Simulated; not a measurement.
The numbers below are computed, except where a source is named.
Species: Cl. Configuration: [Ne] 3s2 3p5 (the NIST ground configuration).

Level of theory: non-relativistic Kohn-Sham, LDA (Slater exchange, Perdew-Wang correlation), spin-polarised, spherical densities, point nucleus; open shells are filled with parallel spins first (a radial shooting solver on a logarithmic mesh with Libxc functionals).

Energy parts (eV):
| part | energy |
|---|---|
| total | -12480.924 |
| kinetic | 12456.406 |
| electron-nucleus | -29730.822 |
| Hartree | 5518.087 |
| exchange-correlation | -724.595 |

Orbitals (lengths in bohr, moments of r in powers of bohr; r(90%) holds 90 % of the orbital's charge):
orbital,occ.,eigenvalue (eV),<r^2>,r(90%)
1s up,1,-2731.234,0.01129,0.164
1s down,1,-2731.054,0.01129,0.164
2s up,1,-250.0747,0.2388,0.701
2s down,1,-249.8800,0.2386,0.701
2p up,3,-191.6471,0.2080,0.679
2p down,3,-191.4057,0.2078,0.679
3s up,1,-20.9329,2.761,2.34
3s down,1,-20.0470,2.793,2.36
3p up,3,-9.0781,4.046,2.91
3p down,2,-8.2905,4.195,2.97

The highest occupied level is 3p down at -8.291 eV. The electron density at the nucleus is 3201 e/bohr^3. For comparison, the ionisation energy in NIST's Atomic Spectra Database is 12.968 eV (measured). In exact Kohn-Sham theory the highest level is minus the ionisation energy, but local and semilocal functionals leave it too shallow, through self-interaction and a potential that decays too fast; potentials with the right tail come closer. Summed over all electrons, <r^2> = 27.83 bohr^2, which gives a Langevin (diamagnetic) susceptibility term of -22 x 10^-6 cm^3/mol. The density falls to 0.001 e/bohr^3 at r = 3.91 bohr.

Run on one thread of a shared host, so times are rough (Arm Neoverse N1): 0.14 s of CPU time, 0.14 s wall, 14 iterations on 2597 mesh points.
